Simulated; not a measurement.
Born–Oppenheimer molecular dynamics of H5OSn (7 atoms, charge 0, multiplicity 2). It starts at the highest image of a converged band. Of that band: Neighbouring images differ by up to 1.6 eV, so the band resolves the path poorly. A vibrational analysis at the climbing image gives one clearly imaginary mode, 2037i cm⁻¹: a first-order saddle point.

Method: UHF/def2-mTZVP.

| Quantity | Value |
| --- | --- |
| ensemble | NVE (velocity Verlet) |
| time step | 0.5 fs |
| steps asked | 200 |
| starting velocities drawn for | 300 K |
| seed | 2200 |

Frames 2.5 fs apart, positions in Å.

Velocities at 50 fs (Å/ps):

```
Sn -0.07 0.05 -2.15
H 90.33 27.84 73.87
H 2.50 10.41 1.63
H 10.63 -32.52 13.61
H -15.94 10.04 -12.46
O -3.33 -2.07 9.52
H -26.72 11.55 25.86
```

```xyz
7
Properties=species:S:1:pos:R:3 time_fs=50 energy_less_start_eV=-0.856 T=1626
Sn -0.008 -0.010 0.000
H 1.056 0.112 3.877
H 1.639 0.134 -0.465
H -0.822 1.503 -0.316
H -0.880 -1.090 -1.005
O -0.055 0.031 3.611
H -0.444 -0.703 4.049
7
Properties=species:S:1:pos:R:3 time_fs=52.5 energy_less_start_eV=-0.460 T=1019
Sn -0.008 -0.010 -0.005
H 1.078 0.150 4.019
H 1.644 0.158 -0.462
H -0.792 1.426 -0.277
H -0.913 -1.071 -1.037
O -0.051 0.029 3.637
H -0.491 -0.678 4.124
7
Properties=species:S:1:pos:R:3 time_fs=55 energy_less_start_eV=-1.399 T=2402
Sn -0.009 -0.010 -0.011
H 0.738 0.127 4.064
H 1.646 0.176 -0.463
H -0.781 1.405 -0.235
H -0.928 -1.059 -1.065
O -0.029 0.028 3.670
H -0.484 -0.624 4.195
7
Properties=species:S:1:pos:R:3 time_fs=57.5 energy_less_start_eV=-1.596 T=2721
Sn -0.009 -0.011 -0.017
H 0.695 0.161 4.289
H 1.641 0.187 -0.468
H -0.802 1.465 -0.193
H -0.917 -1.048 -1.083
O -0.024 0.023 3.693
H -0.482 -0.561 4.249
7
Properties=species:S:1:pos:R:3 time_fs=60 energy_less_start_eV=-0.335 T=826
Sn -0.009 -0.012 -0.022
H 0.829 0.250 4.561
H 1.631 0.192 -0.478
H -0.831 1.557 -0.145
H -0.884 -1.036 -1.096
O -0.026 0.017 3.713
H -0.554 -0.542 4.298
7
Properties=species:S:1:pos:R:3 time_fs=62.5 energy_less_start_eV=-1.124 T=2035
Sn -0.009 -0.013 -0.028
H 0.707 0.283 4.545
H 1.622 0.193 -0.492
H -0.838 1.617 -0.090
H -0.841 -1.028 -1.111
O -0.012 0.014 3.756
H -0.629 -0.505 4.295
7
Properties=species:S:1:pos:R:3 time_fs=65 energy_less_start_eV=-0.382 T=956
Sn -0.010 -0.013 -0.034
H 0.464 0.288 4.375
H 1.618 0.194 -0.512
H -0.810 1.613 -0.032
H -0.799 -1.030 -1.139
O 0.009 0.011 3.811
H -0.682 -0.442 4.240
7
Properties=species:S:1:pos:R:3 time_fs=67.5 energy_less_start_eV=-1.241 T=2214
Sn -0.011 -0.013 -0.039
H 0.572 0.508 4.624
H 1.620 0.196 -0.533
H -0.756 1.552 0.026
H -0.767 -1.040 -1.181
O 0.009 -0.004 3.840
H -0.771 -0.398 4.192
7
Properties=species:S:1:pos:R:3 time_fs=70 energy_less_start_eV=-0.378 T=894
Sn -0.012 -0.012 -0.045
H 0.565 0.620 4.752
H 1.623 0.198 -0.554
H -0.700 1.477 0.080
H -0.742 -1.048 -1.228
O 0.017 -0.013 3.874
H -0.854 -0.345 4.178
7
Properties=species:S:1:pos:R:3 time_fs=72.5 energy_less_start_eV=-1.647 T=2791
Sn -0.013 -0.012 -0.050
H 0.350 0.518 4.610
H 1.622 0.200 -0.568
H -0.678 1.456 0.133
H -0.721 -1.041 -1.269
O 0.032 -0.011 3.925
H -0.850 -0.245 4.175
7
Properties=species:S:1:pos:R:3 time_fs=75 energy_less_start_eV=-1.462 T=2503
Sn -0.013 -0.013 -0.056
H 0.189 0.552 4.629
H 1.617 0.203 -0.576
H -0.701 1.509 0.189
H -0.704 -1.013 -1.296
O 0.044 -0.018 3.966
H -0.848 -0.148 4.165
7
Properties=species:S:1:pos:R:3 time_fs=77.5 energy_less_start_eV=-0.445 T=996
Sn -0.013 -0.014 -0.062
H 0.172 0.786 4.869
H 1.609 0.209 -0.575
H -0.743 1.579 0.239
H -0.696 -0.966 -1.313
O 0.052 -0.033 3.995
H -0.919 -0.105 4.120
```

Of the whole run (100 fs, mean temperature of the second half 1739 K): The conserved energy wandered by up to 6.1 meV per atom (net -0.6 meV per atom), which is poor conservation. The kinetic energy rose, since the run started high on the potential surface and went downhill. It ends in pieces (H2O + H3Sn), so much of that is their flight and rotation, not heat. A run of 0.1 ps of so small a system gives no equilibrium averages.

The run took 4.9 min on 1 thread of Arm Neoverse V2 (shared host), peak memory 0.15 GiB.
